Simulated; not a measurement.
Reaction (formal exchange of groups at a B–N bond): `BN[SiH2]NC` + `C=NC=O` → `BC(=O)N=C` + `CN[SiH2]N`

Program: an electronic-structure code. Geometries: PBE0-D4/def2-TZVP. ΔE: electronic, gas phase. CCSD(T)/CBS adds triple-zeta CCSD(T) − MP2 to the extrapolated MP2 energy (def2 sets, frozen cores). Functionals use def2-TZVPP. B3LYP here is the variant with VWN-RPA as its local correlation; programs differ in this. Each species was taken in one conformer, which may not be the lowest. Close contacts that the SMILES don't draw, and that count in the energies: O···B 1.66 Å in `BC(=O)N=C`.

`BN[SiH2]NC`:

Cartesian coordinates in Å:
```
B -1.849 1.614 -0.099
N -0.499 1.473 0.234
Si 0.238 0.134 1.087
N 1.281 -0.837 0.154
C 0.872 -1.638 -0.979
H -2.621 0.758 0.230
H -2.217 2.580 -0.707
H 0.121 2.212 -0.071
H -0.918 -0.657 1.570
H 1.084 0.670 2.184
H 2.276 -0.715 0.242
H -0.202 -1.833 -0.919
H 1.060 -1.150 -1.943
H 1.375 -2.609 -0.983
```

`C=NC=O`:

Cartesian coordinates in Å:
```
C -0.940 0.665 -0.015
N 0.281 0.573 0.276
C 0.997 -0.598 0.054
O 1.247 -1.051 -1.028
H -1.523 -0.174 -0.409
H -1.452 1.615 0.128
H 1.389 -1.030 0.993
```

`BC(=O)N=C`:

```xyz
9

B     0.447    0.256    1.757
C    -0.032   -0.247    0.389
O     0.642   -1.166    0.928
N    -0.725   -0.296   -0.718
C    -0.537    0.028   -1.916
H     1.437    0.927    1.778
H    -0.298    0.163    2.685
H     0.416    0.421   -2.274
H    -1.351   -0.086   -2.628
```

`CN[SiH2]N`:

Z-matrix (Å, degrees):
```
C
N 1 1.444
H 1 1.095 2 111.3
H 1 1.093 2 109.4 3 -118.3
H 1 1.098 2 113.5 3 121.9
Si 2 1.710 1 125.5 3 142.8
H 2 1.008 1 114.0 3 -57.0
N 6 1.711 2 108.2 1 -154.0
H 6 1.494 2 103.6 1 -28.6
H 6 1.495 2 117.4 1 89.6
H 8 1.006 6 121.8 2 61.0
H 8 1.006 6 120.4 2 -147.6
```

| level | ΔE (kcal/mol) | difference from CCSD(T)/CBS |
| --- | --- | --- |
| PBE0-D4 | 30.2 | -4.2 |
| ωB97M-V | 32.8 | -1.6 |
| PBE0 | 29.9 | -4.5 |
| B3LYP | 32.8 | -1.6 |
| HF/def2-TZVPP | 42.0 | 7.6 |
| MP2/def2-TZVPP | 34.3 | -0.1 |
| CCSD/def2-TZVPP | 36.1 | 1.7 |
| HF/def2-QZVPP | 42.0 | 7.6 |
| SCS-MP2/def2-QZVPP | 35.8 | 1.4 |
| CCSD/CBS(def2) | 35.6 | 1.2 |
| CCSD(T)/CBS | 34.4 | 0 |

Largest T1 diagnostic among the species: 0.018.

In def2-TZVPP, CCSD(T) changes the Hartree–Fock value by −7.1 kcal/mol (the triples alone add −1.2 kcal/mol) and MP2 changes it by −7.7 kcal/mol. From PBE to PBE0 (25 % exact exchange), in def2-TZVPP and without D4, ΔE moves by +2.7 kcal/mol.

CCSD(T)/CBS has its own doubt, a few kJ/mol and more with outer-core shells, so smaller differences from it don't rank the levels.

Wall times of runs on species here (7 to 14 atoms): PBE0-D4/def2-TZVPP single point (4 runs), 2 to 3.5 s each; B97M-V/def2-TZVPP single point (3 runs), 5.5 to 10 s each; wB97M-V/def2-TZVPP single point (4 runs), 7 to 13 s each; PBE0-D4/def2-TZVP relaxation (4 runs), 18 to 66 s each; CCSD(T)/def2-TZVPP single point (4 runs), 54 s to 4.5 min each; PBE0-D4/def2-TZVP vibrational analysis (3 runs), 96 s to 1.9 min each. They ran on 2 to 4 threads of various AMD EPYC and Arm Neoverse processors. The hosts were shared, so the times are rough. The program was a development build.
